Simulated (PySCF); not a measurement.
## Electron correlation in W⁺ (tungsten, charge +1)

[Xe] 4f14 5d3 6s2, high-spin 4F determinant (an excited configuration). Calculation: PySCF 2.14, in def2-TZVPPD with the def2 core potential (60 electrons) (6s5p3d2f1g, 59 functions); a scalar-relativistic core potential. Frozen: 5s2 5p6; 5 electrons correlated.

| level | correlation energy (mhartree) |
| --- | --- |
| CCSD | -84.51 |
| (T) | -6.12 |
| CCSD(T) | -90.63 |

Diagnostics: T1 = 0.016, D1 = 0.0458, largest double amplitude 0.119.

Spin-orbit coupling, absent here, splits the open shell strongly.

Cost of the coupled-cluster step: of the order of 5 core-seconds, for 5 correlated electrons.
